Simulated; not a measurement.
Results of a calculation; reference values are marked as such.
The nobelium ion No+, 101 electrons, occupied as [Rn] 5f14 7s1. Code: a radial shooting solver on a logarithmic mesh with Libxc functionals. Model: Dirac Kohn-Sham, PBE, spin-unpolarised, spherical densities, point nucleus.

X-ray form factor f0, the Fourier transform of the density (f0(0) = 101):

| sin(theta)/lambda (1/angstrom) | f0 (electrons) |
|---|---|
| 0.05 | 99.840 |
| 0.1 | 96.755 |
| 0.15 | 92.519 |
| 0.2 | 87.743 |
| 0.25 | 82.808 |
| 0.3 | 77.971 |
| 0.4 | 69.170 |
| 0.5 | 61.843 |
| 0.6 | 55.851 |
| 0.8 | 46.747 |
| 1 | 40.137 |
| 1.25 | 33.892 |
| 1.5 | 28.876 |
| 2 | 21.151 |

The calculation behind this took 0.22 s of wall time on one thread (processor not recorded).
